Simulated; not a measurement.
Isolated molecules relaxed with PBE0-D4/def2-TZVP; ΔE leaves out vibrations. CBS: MP2 limit from def2 TZ/QZ plus the TZ coupled-cluster correction, frozen cores. This one scheme is used for every species. Functionals use def2-TZVPP. For Ga outer-core shells are correlated without core-valence functions, which leaves a few kJ/mol of doubt a bond. Scalar relativity is left out up to krypton. One conformer a species, not always the lowest.

`C=[N][GaH][CH3]` + `OCF` → `[CH3][GaH][O]CF` + `C=N`  (ligand exchange at a Ga–N bond)

| level | ΔE (kJ/mol) |
| --- | --- |
| PBE | -39.0 |
| SCS-MP2/def2-TZVPP | -50.3 |
| MP2/def2-QZVPP | -46.5 |
| CCSD/CBS(def2) | -48.1 |

Task: What does CCSD(T)/CBS give? (Best estimate.)

Result: the program gave: -47.6 kJ/mol. The listed levels differ from it by 8.6, -2.7, 1.1, -0.5 kJ/mol.

Largest T1 diagnostic among the species: 0.015.

CCSD(T)/CBS has its own doubt, a few kJ/mol and more with outer-core shells, so smaller differences from it don't rank the levels.

Wall times of runs on species here (5 to 11 atoms): PBE0-D4/def2-TZVPP single point (4 runs), 0.8 to 3.9 s each; CCSD(T)/def2-TZVPP single point (4 runs), 2.5 s to 5.2 min each. They ran on 2 to 4 threads of Arm Neoverse V1 (where recorded). Some hosts were shared, and the program was a development build.
